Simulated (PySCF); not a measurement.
PySCF job for C₂H₄Cl₂Si₂, SMILES C#C[Si]([SiH3])(Cl)Cl, PBE/def2-TZVP. Geometry optimised at B3LYP-D3(BJ)/def2-SVP. This is a generated structure with no PubChem entry under its InChIKey; it may be hypothetical.

```python
import numpy as np
from pyscf import gto, scf, dft, lo
from pyscf.data import radii
from pyscf.prop.polarizability import rks as pol

mol = gto.M(
    atom='''
    C     2.01016957    2.36268986    0.00000003
    C     1.17405617    1.47792492    0.00000002
    Si    0.00156703    0.08220779   -0.00000000
    Si    1.07192115   -1.99448064    0.00000002
    Cl   -1.19854761    0.23109249    1.68875080
    Cl   -1.19854755    0.23109249   -1.68875084
    H     2.74224457    3.15036160    0.00000005
    H     1.92029847   -2.10834870   -1.22016355
    H     0.03358737   -3.06267761   -0.00000001
    H     1.92029843   -2.10834870    1.22016360
    ''',
    basis='def2-TZVP',
    charge=0,
    spin=0,
    symmetry=True,
    max_memory=1600,
    verbose=4,
)
mf = dft.RKS(mol, xc='pbe').density_fit(auxbasis='def2-universal-jkfit')
mf.grids.level = 3
mf.conv_tol = 1e-10
mf.max_cycle = 100
mf.kernel()
mf.analyze()

# [left out here: the lines that compute and print the populations, bond orders and multipoles]
```

Output:

```
PySCF version 2.14.0

[INPUT] verbose = 4
[INPUT] num. atoms = 10
[INPUT] num. electrons = 78
[INPUT] charge = 0
[INPUT] spin (= nelec alpha-beta = 2S) = 0
[INPUT] symmetry True subgroup None
[INPUT] Mole.unit = angstrom
[INPUT] Symbol           X                Y                Z      unit          X                Y                Z       unit  Magmom
[INPUT]  1 C      2.010169570000   2.362689860000   0.000000030000 AA    3.798669951235   4.464836752687   0.000000056692 Bohr   0.0
[INPUT]  2 C      1.174056170000   1.477924920000   0.000000020000 AA    2.218644616156   2.792873331470   0.000000037795 Bohr   0.0
[INPUT]  3 Si     0.001567030000   0.082207790000   0.000000000000 AA    0.002961257529   0.155350208406   0.000000000000 Bohr   0.0
[INPUT]  4 Si     1.071921150000  -1.994480640000   0.000000020000 AA    2.025637400629  -3.769022170347   0.000000037795 Bohr   0.0
[INPUT]  5 Cl    -1.198547610000   0.231092490000   1.688750800000 AA   -2.264926730152   0.436701515544   3.191276504640 Bohr   0.0
[INPUT]  6 Cl    -1.198547550000   0.231092490000  -1.688750840000 AA   -2.264926616768   0.436701515544  -3.191276580229 Bohr   0.0
[INPUT]  7 H      2.742244570000   3.150361600000   0.000000050000 AA    5.182091203876   5.953320617347   0.000000094486 Bohr   0.0
[INPUT]  8 H      1.920298470000  -2.108348700000  -1.220163550000 AA    3.628838185721  -3.984201618083  -2.305774936677 Bohr   0.0
[INPUT]  9 H      0.033587370000  -3.062677610000  -0.000000010000 AA    0.063470930544  -5.787621890737  -0.000000018897 Bohr   0.0
[INPUT] 10 H      1.920298430000  -2.108348700000   1.220163600000 AA    3.628838110132  -3.984201618083   2.305775031163 Bohr   0.0

nuclear repulsion = 469.082317743856
point group symmetry = Cs
symmetry origin: [ 1.93818053e-09  7.26817945e-10 -2.42272595e-10]
symmetry axis x: [ 1.00000000e+00 -3.14619767e-09  6.39854927e-09]
symmetry axis y: [-3.14619768e-09 -1.00000000e+00  9.31604516e-10]
[...]
MO #216 (A' #133), energy= 5.12963254009327 occ= 0
MO #217 (A" #84), energy= 6.03860956644444 occ= 0
MO #218 (A' #134), energy= 6.04648815963142 occ= 0
MO #219 (A' #135), energy= 6.11246497811932 occ= 0
MO #220 (A" #85), energy= 6.14103736378862 occ= 0
MO #221 (A' #136), energy= 6.23706113608068 occ= 0
MO #222 (A' #137), energy= 6.52531408447626 occ= 0
MO #223 (A' #138), energy= 10.4231195068803 occ= 0
MO #224 (A" #86), energy= 10.5440135541642 occ= 0
MO #225 (A' #139), energy= 10.5569349262754 occ= 0
MO #226 (A" #87), energy= 10.5714053098884 occ= 0
MO #227 (A' #140), energy= 10.5999727574242 occ= 0
MO #228 (A' #141), energy= 10.6137393919041 occ= 0
MO #229 (A" #88), energy= 10.9258078946555 occ= 0
MO #230 (A' #142), energy= 11.4244278481247 occ= 0
MO #231 (A' #143), energy= 21.8520505448523 occ= 0
MO #232 (A' #144), energy= 22.5312914221466 occ= 0
MO #233 (A" #89), energy= 24.7524712046297 occ= 0
MO #234 (A' #145), energy= 24.8740434984409 occ= 0
 ** Mulliken pop on meta-lowdin orthogonal AOs  **
 ** Mulliken pop  **
pop of  0 C 1s            1.99985
pop of  0 C 2s            1.02642
pop of  0 C 3s            0.00618
pop of  0 C 4s            0.00050
pop of  0 C 5s            0.00013
pop of  0 C 2px           1.05176
pop of  0 C 2py           1.05964
pop of  0 C 2pz           0.95766
pop of  0 C 3px           0.00296
pop of  0 C 3py           0.00345
pop of  0 C 3pz           0.00015
pop of  0 C 4px           0.00106
pop of  0 C 4py           0.00116
pop of  0 C 4pz           0.00056
pop of  0 C 3dxy          0.00243
pop of  0 C 3dyz          0.00010
pop of  0 C 3dz^2         0.00082
pop of  0 C 3dxz          0.00006
pop of  0 C 3dx2-y2       0.00016
pop of  0 C 4dxy          0.00009
pop of  0 C 4dyz          0.00014
pop of  0 C 4dz^2         0.00003
pop of  0 C 4dxz          0.00015
pop of  0 C 4dx2-y2       0.00028
pop of  0 C 4f-3          0.00099
pop of  0 C 4f-2          0.00018
pop of  0 C 4f-1          0.00068
pop of  0 C 4f+0          0.00011
pop of  0 C 4f+1          0.00060
pop of  0 C 4f+2          0.00000
pop of  0 C 4f+3          0.00135
pop of  1 C 1s            1.99985
pop of  1 C 2s            1.07661
pop of  1 C 3s            0.00585
pop of  1 C 4s            0.00112
pop of  1 C 5s            0.00021
pop of  1 C 2px           1.08578
pop of  1 C 2py           1.09767
pop of  1 C 2pz           1.00059
pop of  1 C 3px           0.00310
pop of  1 C 3py           0.00308
pop of  1 C 3pz           0.00174
pop of  1 C 4px           0.00150
pop of  1 C 4py           0.00168
pop of  1 C 4pz           0.00042
pop of  1 C 3dxy          0.00339
pop of  1 C 3dyz          0.00024
pop of  1 C 3dz^2         0.00137
pop of  1 C 3dxz          0.00050
pop of  1 C 3dx2-y2       0.00032
pop of  1 C 4dxy          0.00022
pop of  1 C 4dyz          0.00052
pop of  1 C 4dz^2         0.00015
pop of  1 C 4dxz          0.00037
pop of  1 C 4dx2-y2       0.00085
pop of  1 C 4f-3          0.00103
pop of  1 C 4f-2          0.00043
pop of  1 C 4f-1          0.00067
pop of  1 C 4f+0          0.00027
pop of  1 C 4f+1          0.00053
pop of  1 C 4f+2          0.00003
pop of  1 C 4f+3          0.00146
pop of  2 Si 1s           1.99998
pop of  2 Si 2s           1.99959
pop of  2 Si 3s           1.03793
pop of  2 Si 4s           0.00657
pop of  2 Si 5s           0.00033
pop of  2 Si 2px          1.99980
pop of  2 Si 2py          1.99982
pop of  2 Si 2pz          1.99979
pop of  2 Si 3px          0.67108
pop of  2 Si 3py          0.86194
pop of  2 Si 3pz          0.59010
pop of  2 Si 4px          0.01095
pop of  2 Si 4py          0.00859
pop of  2 Si 4pz          0.01269
pop of  2 Si 5px          0.00118
pop of  2 Si 5py          0.00112
pop of  2 Si 5pz          0.00058
pop of  2 Si 6px          0.00010
pop of  2 Si 6py          0.00012
pop of  2 Si 6pz          0.00005
pop of  2 Si 3dxy         0.01202
pop of  2 Si 3dyz         0.01041
pop of  2 Si 3dz^2        0.01426
pop of  2 Si 3dxz         0.01019
pop of  2 Si 3dx2-y2      0.00811
pop of  2 Si 4dxy         0.00239
pop of  2 Si 4dyz         0.00131
pop of  2 Si 4dz^2        0.00272
pop of  2 Si 4dxz         0.00380
pop of  2 Si 4dx2-y2      0.00167
pop of  2 Si 4f-3         0.00048
pop of  2 Si 4f-2         0.00082
pop of  2 Si 4f-1         0.00020
pop of  2 Si 4f+0         0.00096
pop of  2 Si 4f+1         0.00209
pop of  2 Si 4f+2         0.00022
pop of  2 Si 4f+3         0.00102
pop of  3 Si 1s           1.99998
pop of  3 Si 2s           1.99955
pop of  3 Si 3s           1.13948
pop of  3 Si 4s           0.00340
pop of  3 Si 5s           0.00026
pop of  3 Si 2px          1.99978
pop of  3 Si 2py          1.99978
pop of  3 Si 2pz          1.99978
pop of  3 Si 3px          0.87213
pop of  3 Si 3py          0.87474
pop of  3 Si 3pz          0.87457
pop of  3 Si 4px          0.00903
pop of  3 Si 4py          0.00794
pop of  3 Si 4pz          0.00925
pop of  3 Si 5px          0.00031
pop of  3 Si 5py          0.00032
pop of  3 Si 5pz          0.00037
pop of  3 Si 6px          0.00006
pop of  3 Si 6py          0.00004
pop of  3 Si 6pz          0.00007
pop of  3 Si 3dxy         0.00709
pop of  3 Si 3dyz         0.00090
pop of  3 Si 3dz^2        0.00686
pop of  3 Si 3dxz         0.00680
pop of  3 Si 3dx2-y2      0.00346
pop of  3 Si 4dxy         0.00163
pop of  3 Si 4dyz         0.00065
pop of  3 Si 4dz^2        0.00104
pop of  3 Si 4dxz         0.00212
pop of  3 Si 4dx2-y2      0.00077
pop of  3 Si 4f-3         0.00038
pop of  3 Si 4f-2         0.00022
pop of  3 Si 4f-1         0.00025
pop of  3 Si 4f+0         0.00010
pop of  3 Si 4f+1         0.00143
pop of  3 Si 4f+2         0.00011
pop of  3 Si 4f+3         0.00105
pop of  4 Cl 1s           1.99999
pop of  4 Cl 2s           1.99963
pop of  4 Cl 3s           1.86967
pop of  4 Cl 4s           0.00169
pop of  4 Cl 5s           0.00021
pop of  4 Cl 2px          1.99988
pop of  4 Cl 2py          1.99989
pop of  4 Cl 2pz          1.99988
pop of  4 Cl 3px          1.78375
pop of  4 Cl 3py          1.92370
pop of  4 Cl 3pz          1.65365
pop of  4 Cl 4px          0.00171
pop of  4 Cl 4py          0.00232
pop of  4 Cl 4pz          0.00203
pop of  4 Cl 5px          0.00025
pop of  4 Cl 5py          0.00015
pop of  4 Cl 5pz          0.00037
pop of  4 Cl 6px          0.00010
pop of  4 Cl 6py          0.00018
pop of  4 Cl 6pz          0.00010
pop of  4 Cl 3dxy         0.00160
pop of  4 Cl 3dyz         0.00235
pop of  4 Cl 3dz^2        0.00524
pop of  4 Cl 3dxz         0.00809
pop of  4 Cl 3dx2-y2      0.00185
pop of  4 Cl 4dxy         0.00018
pop of  4 Cl 4dyz         0.00035
pop of  4 Cl 4dz^2        0.00042
pop of  4 Cl 4dxz         0.00043
pop of  4 Cl 4dx2-y2      0.00018
pop of  4 Cl 4f-3         0.00005
pop of  4 Cl 4f-2         0.00021
pop of  4 Cl 4f-1         0.00013
pop of  4 Cl 4f+0         0.00027
pop of  4 Cl 4f+1         0.00065
pop of  4 Cl 4f+2         0.00033
pop of  4 Cl 4f+3         0.00005
pop of  5 Cl 1s           1.99999
pop of  5 Cl 2s           1.99963
pop of  5 Cl 3s           1.86967
pop of  5 Cl 4s           0.00169
pop of  5 Cl 5s           0.00021
pop of  5 Cl 2px          1.99988
pop of  5 Cl 2py          1.99989
pop of  5 Cl 2pz          1.99988
pop of  5 Cl 3px          1.78375
pop of  5 Cl 3py          1.92370
pop of  5 Cl 3pz          1.65365
pop of  5 Cl 4px          0.00171
pop of  5 Cl 4py          0.00232
pop of  5 Cl 4pz          0.00203
pop of  5 Cl 5px          0.00025
pop of  5 Cl 5py          0.00015
pop of  5 Cl 5pz          0.00037
pop of  5 Cl 6px          0.00010
pop of  5 Cl 6py          0.00018
pop of  5 Cl 6pz          0.00010
pop of  5 Cl 3dxy         0.00160
pop of  5 Cl 3dyz         0.00235
pop of  5 Cl 3dz^2        0.00524
pop of  5 Cl 3dxz         0.00809
pop of  5 Cl 3dx2-y2      0.00185
pop of  5 Cl 4dxy         0.00018
pop of  5 Cl 4dyz         0.00035
pop of  5 Cl 4dz^2        0.00042
pop of  5 Cl 4dxz         0.00043
pop of  5 Cl 4dx2-y2      0.00018
pop of  5 Cl 4f-3         0.00005
pop of  5 Cl 4f-2         0.00021
pop of  5 Cl 4f-1         0.00013
pop of  5 Cl 4f+0         0.00027
pop of  5 Cl 4f+1         0.00065
pop of  5 Cl 4f+2         0.00033
pop of  5 Cl 4f+3         0.00005
pop of  6 H 1s            0.80542
pop of  6 H 2s            0.00723
pop of  6 H 3s            0.00421
pop of  6 H 2px           0.00059
pop of  6 H 2py           0.00066
pop of  6 H 2pz           0.00016
pop of  7 H 1s            1.04234
pop of  7 H 2s            0.00359
pop of  7 H 3s            0.00052
pop of  7 H 2px           0.00103
pop of  7 H 2py           0.00003
pop of  7 H 2pz           0.00215
pop of  8 H 1s            1.03999
pop of  8 H 2s            0.00378
pop of  8 H 3s            0.00047
pop of  8 H 2px           0.00156
pop of  8 H 2py           0.00162
pop of  8 H 2pz           0.00001
pop of  9 H 1s            1.04234
pop of  9 H 2s            0.00359
pop of  9 H 3s            0.00052
pop of  9 H 2px           0.00103
pop of  9 H 2py           0.00003
pop of  9 H 2pz           0.00215
 [note: PySCF takes these on meta-Lowdin orbitals]
 ** Mulliken atomic charges  **
charge of    0C =     -0.11964
charge of    1C =     -0.29152
charge of    2Si =      0.72504
charge of    3Si =      0.17429
charge of    4Cl =     -0.26158
charge of    5Cl =     -0.26158
charge of    6H =      0.18174
charge of    7H =     -0.04967
charge of    8H =     -0.04743
charge of    9H =     -0.04967
Dipole moment(X, Y, Z, Debye):  1.96078,  0.11441,  0.00000
Mulliken charges [-0.1331 -0.1468  0.4627  0.0114 -0.188  -0.188   0.1786 -0.      0.0033
 -0.    ] spin [0. 0. 0. 0. 0. 0. 0. 0. 0. 0.]
lowdin charges [-0.0597 -0.2106 -0.4633  0.1376  0.2583  0.2583  0.132  -0.0181 -0.0164
 -0.0181] spin [0. 0. 0. 0. 0. 0. 0. 0. 0. 0.]
meta_lowdin charges [-0.1196 -0.2915  0.725   0.1743 -0.2616 -0.2616  0.1817 -0.0497 -0.0474
 -0.0497] spin [0. 0. 0. 0. 0. 0. 0. 0. 0. 0.]
IAO charges [-0.1519 -0.3394  0.8177  0.2596 -0.2834 -0.2834  0.2108 -0.0777 -0.0747
 -0.0777] spin [0. 0. 0. 0. 0. 0. 0. 0. 0. 0.]
bond order C1-C2: Mayer 2.624, Wiberg (Lowdin) 2.962
bond order C1-Si3: Mayer 0.158, Wiberg (Lowdin) 0.325
bond order C2-Si3: Mayer 1.020, Wiberg (Lowdin) 1.187
bond order C2-Si4: Mayer 0.027, Wiberg (Lowdin) 0.101
bond order Si3-Si4: Mayer 0.924, Wiberg (Lowdin) 1.080
bond order Si3-Cl5: Mayer 1.182, Wiberg (Lowdin) 1.794
bond order Si3-Cl6: Mayer 1.182, Wiberg (Lowdin) 1.794
bond order C1-H7: Mayer 0.979, Wiberg (Lowdin) 0.916
bond order C2-H7: Mayer -0.009, Wiberg (Lowdin) 0.121
bond order Si4-H8: Mayer 0.931, Wiberg (Lowdin) 0.951
bond order Si4-H9: Mayer 0.935, Wiberg (Lowdin) 0.951
bond order Si4-H10: Mayer 0.931, Wiberg (Lowdin) 0.951
dipole / D [1.9608 0.1144 0.    ] traceless quadrupole (Buckingham) / D A [[ 1.4326  6.4642  0.    ]
 [ 6.4642  5.121   0.    ]
 [ 0.      0.     -6.5536]]
ESP charges [-0.3763  0.0735  0.0434  0.0977 -0.0656 -0.0656  0.3093 -0.0043 -0.0079
 -0.0043]
Isotropic polarizability 102.665067656
Polarizability anisotropy 17.2111760162
 [note: in bohr^3; PySCF takes this from the diagonal elements only. The tensor here also has an xy element of 7.99 bohr^3, so the full, rotation-invariant anisotropy is larger]
```

Self-consistency was reached.
